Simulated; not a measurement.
Reactions of CH8FNOSi2 (`CO[SiH2]N[SiH2]F`).

Gas-phase electronic energies from the program, PBE0-D4/def2-TZVP geometries. CCSD(T)/CBS is the MP2 limit (def2-TZVPP, def2-QZVPP) plus CCSD(T) − MP2 in def2-TZVPP, frozen cores. This one scheme is used for every species. DFT in def2-TZVPP. B3LYP here is the variant with VWN-RPA as its local correlation; programs differ in this. One conformer a species, not always the lowest.

```tsv
reaction	B2PLYP (kcal/mol)	r2SCAN-D4 (kcal/mol)	B3LYP-D4 (kcal/mol)	CCSD(T)/CBS(def2) (kcal/mol)
`CO[SiH2]N[SiH2]F` + `[SiH3]S` → `CO[SiH2]S[SiH3]` + `N[SiH2]F`	-0.4	-2.2	-1.4	-1.4
`CO[SiH2]N[SiH2]F` + `BCS` → `BCS[SiH2]F` + `CO[SiH2]N`	2.2	0.9	1.8	2.1
`CO[SiH2]N[SiH2]F` + H–F → `CO[SiH2]F` + `N[SiH2]F`	-21.9	-20.9	-20.5	-19.3
`CO[SiH2]N[SiH2]F` + `[SiH3]P` → `F[SiH2]P[SiH3]` + `CO[SiH2]N`	13.2	11.2	12.3	12.3
`CO[SiH2]N[SiH2]F` + silanol → `CO[SiH2]O[SiH3]` + `N[SiH2]F`	-14.8	-14.0	-14.9	-14.1
`CO[SiH2]N[SiH2]F` + `N[Si](F)(Cl)Cl` → `F[SiH2]N[Si](F)(Cl)Cl` + `CO[SiH2]N`	1.1	1.0	0.7	1.0
`CO[SiH2]N[SiH2]F` + NH₃ → `CO[SiH2]N` + `N[SiH2]F`	0.5	1.1	1.1	1.6
`CO[SiH2]N[SiH2]F` + `C=C[SiH2]O` → `C=C[SiH2]O[SiH2]F` + `CO[SiH2]N`	-13.7	-13.0	-13.8	-13.1
`CO[SiH2]N[SiH2]F` + `N[SiH2][SiH3]` → `F[SiH2]N[SiH2][SiH3]` + `CO[SiH2]N`	-1.1	-1.1	-1.4	-1.1
`CO[SiH2]N[SiH2]F` + `B[SiH2]N` → `B[SiH2]N[SiH2]F` + `CO[SiH2]N`	0.9	-0.9	0.3	0.2
```

Largest T1 diagnostic: 0.013, for `[SiH3]P`.

Wall times of runs on species here (2 to 14 atoms): PBE0-D4/def2-TZVPP single point (22 runs), 0.15 to 13 s each on 2 to 4 threads, plus one NVIDIA H100 GPU for 2 of the runs; PBE0-D4/def2-TZVP vibrational analysis (18 runs), 1.2 s to 4 min each on 2 to 4 threads, plus one NVIDIA H100 GPU for 2 of the runs. They ran on various AMD EPYC and Arm Neoverse processors (where recorded). Some hosts and some GPUs were shared, and the program was a development build.
